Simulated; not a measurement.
System: C2H2Cl2, charge 0, multiplicity 1. SMILES: Cl/C=C\Cl
Geometry: optimised at B3LYP-D3(BJ)/def2-TZVP.

Quantity: vertical triplet-singlet gap (E(triplet) - E(singlet); each state is the SCF solution reached for its spin), in kJ/mol. Cores are frozen in the correlated levels unless marked. UHF or UKS for open shells. No spin-orbit coupling. Non-relativistic. Basis-set limits of correlation are two-point, X^-3; Hartree-Fock from the larger set. [CCSD(T)-MP2]/basis is that difference in the basis named.

```tsv
level	program	vertical triplet-singlet gap (kJ/mol)
r2SCAN/def2-TZVPD	unnamed code	367.9
PBE0/def2-TZVPD	unnamed code	379.6
BHLYP/def2-TZVPD	unnamed code	?
wB97M-V/def2-TZVPD	unnamed code	?
wB97X-V/def2-TZVPD	unnamed code	?
B2PLYP/def2-TZVPD	unnamed code	400.5
RI-MP2/CBS(aug-cc-pV(T+d)Z,aug-cc-pV(Q+d)Z)+[CCSD(T)-MP2]/aug-cc-pV(T+d)Z	unnamed code	414.2
```

Problem. Some entries are withheld; supply them.

Solution. 
- BHLYP/def2-TZVPD, vertical triplet-singlet gap (kJ/mol): 376.6
- wB97M-V/def2-TZVPD, vertical triplet-singlet gap (kJ/mol): 405.9
- wB97X-V/def2-TZVPD, vertical triplet-singlet gap (kJ/mol): 400.0
